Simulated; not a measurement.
Cost and result up the ladder for Al(OMe)3 (C₃H₉AlO₃) (16 atoms). Charge 0, multiplicity 1. Geometry: PBE0-D4/def2-SVP.

Cartesian coordinates in Å:
```
Al -0.001 0.002 0.001
O -0.606 1.540 0.336
C -1.187 2.590 -0.361
H -1.329 2.369 -1.436
H -0.565 3.500 -0.289
H -2.177 2.838 0.062
O 0.638 -0.943 1.242
C 0.846 -0.845 2.611
H 0.510 0.120 3.031
H 1.919 -0.958 2.852
H 0.307 -1.647 3.146
O -0.035 -0.590 -1.577
C 0.341 -1.745 -2.250
H 1.058 -1.511 -3.057
H -0.536 -2.226 -2.722
H 0.816 -2.495 -1.590
```

Hardware A = 2 threads of AMD EPYC 7R13 on a shared host and a share (18 GiB) of an NVIDIA H100 80GB HBM3; B = 2 threads of AMD EPYC 7R13 on a shared host. Times are rough, and most runs start from the orbitals of an earlier one. PBE0-D4/def2-TZVP serves as the yardstick here, not as an exact answer. Differences are given only for rows in sets of like size (and for xTB, whose basis is part of the method), since another set adds its own error. Binding counts from free atoms at the same level (Al doublet, O triplet, C triplet, H doublet; other spins of the atoms weren't run), without zero-point energy or a counterpoise term.

B3LYP takes the VWN-RPA correlation. Correlated methods freeze 11 core orbitals. The rows differ in basis, and correlated rows in double-zeta sets carry the largest basis error.

Correlated methods converge slowly with the basis, most of all in double-zeta sets.

```csv
level,functions,wall time,binding energy per atom (eV),difference from PBE0-D4/def2-TZVP (eV)
HF/6-31G [B],85,0.7 s,2.70,–
MP2/def2-TZVP [A],277,1.7 s,4.02,-0.04
PBE-D4/def2-TZVP [A],277,1.8 s,4.14,0.08
B3LYP-D4/6-31G [B],85,1.8 s,3.87,–
r2SCAN-D4/def2-TZVP [A],277,1.9 s,4.08,0.02
PBE-D4/def2-SVP [B],147,1.9 s,4.17,–
BLYP-D4/def2-TZVP [A],277,2.1 s,4.07,0.01
B3LYP-D4/def2-TZVP [A],277,2.3 s,4.07,0.01
CCSD(T)/def2-SVP [A],147,2.4 s,3.88,–
PBE0-D4/def2-SVP [B],147,2.8 s,4.09,–
PBE0-D4/def2-TZVP [A],277,3.9 s,4.06,0.00
```
